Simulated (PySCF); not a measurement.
CH8FN3Si, SMILES N[Si](CF)(N)N. Atoms are numbered in the order given.

```xyz
14

N     -1.8366     0.0900     0.5371
Si    -0.1861    -0.3186     0.2120
N     -0.0659    -1.0928    -1.3282
N      0.3095    -1.1774     1.6321
C      1.0592     1.1110     0.0319
F      0.9407     1.6833    -1.2444
H     -2.1085     0.4987     1.4259
H     -2.4200     0.4308    -0.2196
H      0.2843    -0.5322    -2.0999
H     -0.7338    -1.7897    -1.6406
H     -0.3404    -1.8403     2.0453
H      1.2608    -1.5267     1.7007
H      2.1027     0.7647     0.1556
H      0.8891     1.9002     0.7861
```
Charge 0, spin multiplicity 1.

Coordinates come from a B3LYP-D3(BJ)/def2-SVP optimisation. This is a generated structure with no PubChem entry under its InChIKey; it may be hypothetical. Other conformers were not sampled.

Two levels are set side by side: PBE/pcSseg-1 (PySCF) and B3LYP/pcSseg-1 (PySCF). GIAO shifts against CFCl3 (¹⁹F), NH3 (¹⁵N), TMS (²⁹Si), TMS (¹H), TMS (¹³C) at the same level; non-relativistic, no solvent, atoms listed together averaged. Differences are taken from unrounded values.

```csv
quantity,B3LYP
δ(²⁹Si) of Si2 (ppm),-32.8
δ(¹³C) of C5 (ppm),84.3
δ(¹⁹F) of F6 (ppm),-306.6
"δ(¹H) of H13, H14 (ppm)",4.59
```

Question: What does PBE give, and how far is it from B3LYP? (Estimate from the structure and the level; the computed values follow.)

Answer: 
```
quantity                    PBE  PBE minus B3LYP
-----------------------  ------  ---------------
δ(²⁹Si) of Si2 (ppm)      -30.6              2.2
δ(¹³C) of C5 (ppm)         85.2              0.9
δ(¹⁹F) of F6 (ppm)       -325.1            -18.5
δ(¹H) of H13, H14 (ppm)    4.70             0.12
```

Rough cost on one machine, each run with all the roots and properties that it gave: B3LYP against PBE within a factor of 2.
